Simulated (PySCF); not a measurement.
**A ladder of Hamiltonians for Bh¹⁰⁵⁺ (bohrium, charge +105)**

Occupied: 1s1/2. Hartree-Fock calculated with PySCF 2.14 in an uncontracted even-tempered set (15 s from 41 bohr⁻², ratio 2.7; 14 p from 50 bohr⁻², ratio 2.7), Gaussian nucleus throughout. NR is non-relativistic, sf-X2C the spin-free one-electron X2C Hamiltonian, X2C adds the bare one-electron spin-orbit term, X2C-SNSO screens it by Boettger's factors, DC is four-component Dirac-Coulomb, and the Gaunt and Breit terms are added at first order (total energies over the DC spinors, levels after relaxing the spinors in that mean field). QED terms are absent. Levels marked empty are virtual spinors of this ion.

```
Hamiltonian  E (hartree)  E − E(DC) (hartree)  CPU seconds
         NR  -11380.0350            2551.6614         0.41
     sf-X2C  -13918.9504              12.7459         0.23
        X2C  -13918.9504              12.7459         0.25
   X2C-SNSO  -13918.9504              12.7459         0.22
         DC  -13931.6964               0.0000          4.6
   DC+Gaunt  -13911.0056              20.6908          5.5
   DC+Breit  -13911.0056              20.6908           46
```

```tsv
level (eV)	NR	sf-X2C	X2C	X2C-SNSO	DC	DC+Gaunt	DC+Breit
1s1/2	-153926.6	-187959.0	-187959.0	-187959.0	-188303.5	-187743.7	-187743.7
2s1/2 (empty)	-37784.8	-48508.1	-48508.1	-48508.1	-48560.4	-48489.9	-48499.0
2p1/2 (empty)	-37586.4	-41142.0	-48328.7	-48226.2	-48231.8	-48087.7	-48103.3
2p3/2 (empty)	-37586.4	-41142.0	-39019.7	-39037.1	-39056.9	-39002.3	-39018.1
3s1/2 (empty)	-16695.5	-20372.7	-20372.7	-20372.7	-20387.5	-20368.5	-20371.1
```

| interval (eV) | X2C | X2C-SNSO | DC | DC+Gaunt | DC+Breit |
| --- | --- | --- | --- | --- | --- |
| 2p3/2 − 2p1/2 | 9309 | 9189 | 9175 | 9085 | 9085 |

Weight of the small component: 1s1/2 0.184, 2s1/2 0.0474, 2p1/2 0.0476, 2p3/2 0.0384, 3s1/2 0.0200.

Koopmans' value for the highest occupied level at DC+Breit: 187743.7 eV, against an ionisation energy of 187260 ± 12 eV (theoretical estimate listed by NIST; NIST Atomic Spectra Database, ionization energies); the former lacks relaxation, correlation, QED and recoil.

The whole ladder took 60 s of wall time on 1 thread of Intel(R) Xeon(R) Platinum 8488C (shared host), launched as `OMP_NUM_THREADS=1 python relrun2.py TASK.json OUT` (a driver that calls PySCF for each Hamiltonian).
